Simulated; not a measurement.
Calculated with an electronic-structure code (gas phase, PBE0-D4/def2-TZVP geometries, no zero-point term in ΔE). CCSD(T)/CBS is the MP2 limit (def2-TZVPP, def2-QZVPP) plus CCSD(T) − MP2 in def2-TZVPP, frozen cores. Functionals use def2-TZVPP. B3LYP here is the variant with VWN-RPA as its local correlation; programs differ in this. HSE06 is defined as in plane-wave codes. For Ti outer-core shells are correlated without core-valence functions, which leaves a few kJ/mol of doubt a bond. Scalar relativity is left out up to krypton. Each species was taken in one conformer, which may not be the lowest.

Consider the substitution at a C–C bond: `CC(C)(C)C#N` + `[SH][Ti]([Cl])([Cl])[Cl]` → `C[S][Ti]([Cl])([Cl])[Cl]` + `CC(C)C#N`.

| level | ΔE (kJ/mol) | difference from CCSD(T)/CBS |
| --- | --- | --- |
| PBE0-D4 | 8.0 | -3.0 |
| HSE06-D4 | 7.6 | -3.4 |
| BHLYP-D4 | 8.9 | -2.1 |
| ωB97M-V | 13.3 | 2.3 |
| B2PLYP | 7.1 | -3.9 |
| PBE | 3.9 | -7.1 |
| BLYP | 1.3 | -9.7 |
| B3LYP | 5.0 | -6.0 |
| r2SCAN0 | 10.8 | -0.2 |
| MP2/def2-SVP | 19.3 | 8.3 |
| MP2/def2-TZVPP | 13.8 | 2.8 |
| SCS-MP2/def2-TZVPP | 12.8 | 1.8 |
| CCSD/def2-TZVPP | 16.4 | 5.4 |
| MP2/def2-QZVPP | 11.8 | 0.8 |
| SCS-MP2/def2-QZVPP | 10.9 | -0.1 |
| CCSD/CBS(def2) | 12.7 | 1.7 |
| CCSD(T)/CBS | 11.0 | 0 |

Largest T1 diagnostic among the species: 0.026, so the coupled-cluster value is less sure than usual.

From BLYP to BHLYP (50 % exact exchange), in def2-TZVPP and without D4, ΔE moves by +8.4 kJ/mol. Leaving LDA and LC-ωPBE aside and taking each functional with its dispersion term where it has one, the values, not all of them listed here, spread over 10.3 kJ/mol, from BLYP-D4 to ωB97M-V. LDA lies +10.4 kJ/mol from PBE without D4. At CCSD(T), def2-SVP lies +8.6 kJ/mol from the extrapolated value and def2-TZVPP +3.7 kJ/mol.

CCSD(T)/CBS has its own doubt, a few kJ/mol and more with outer-core shells, so smaller differences from it don't rank the levels.

Wall-clock times of runs on species here (6 to 15 atoms): LC-wPBE/def2-TZVPP single point (3 runs), 1.6 to 12 s each on 2 to 8 threads, plus one NVIDIA H100 GPU for one of the runs; PBE0-D4/def2-TZVP vibrational analysis (4 runs), 1.7 to 5.7 min each on 2 to 8 threads, plus one NVIDIA H100 GPU for one of the runs. They ran on various AMD EPYC, Arm Neoverse and Intel Xeon processors (where recorded). Some hosts and some GPUs were shared with other jobs. The program was a development build.
